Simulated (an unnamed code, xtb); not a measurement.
**A geometry optimisation of C2HMgN with r2SCAN-D4/def2-SVP**

The starting geometry of this gas-phase triplet was built from a drawn formula by distance geometry and a force field; its bonds are those of `[C]1C=[N][Mg]1`.

```xyz
5

C    -1.2670    0.3596   -1.7571
C    -0.0741    0.2500   -2.7348
Mg   -1.3541    2.3078   -1.7197
N     0.1160    1.4960   -2.8586
H     0.3869   -0.6817   -3.0433
```

Problem. Predict what becomes of its bonds when it is optimised with r2SCAN-D4/def2-SVP.

Solution. It keeps its bonds, and is `[C]1C=[N][Mg]1`. Distances that change by over a tenth: C1–C2 (1.55 → 1.35 Å), C1–Mg3 (1.95 → 2.18 Å).

The energy falls by 1.27 eV over 8 steps:

```
step  E − E(last) (eV)
   1             1.265
   2             0.614
   3             0.138
   4             0.021
   5             0.013
   6             0.001
   7             0.000
   8             0.000
```

Final geometry (Å):

| atom | x (Å) | y (Å) | z (Å) |
| --- | --- | --- | --- |
| C | -1.1223 | 0.4125 | -1.8702 |
| C | -0.0928 | 0.0871 | -2.6870 |
| Mg | -1.4427 | 2.5546 | -1.6530 |
| N | -0.0170 | 1.4096 | -2.7715 |
| H | 0.4824 | -0.7322 | -3.1319 |

From the same start GFN2-xTB ends elsewhere, differing in C2–Mg3 (2.39 against 3.00 Å here).

No frequencies were run, so the end isn't proven a minimum. Open shells are spin-unrestricted. The triplet needn't be the ground state. Run with the unnamed code, 53 s on 1 thread of Arm Neoverse V2, with other jobs on the host.
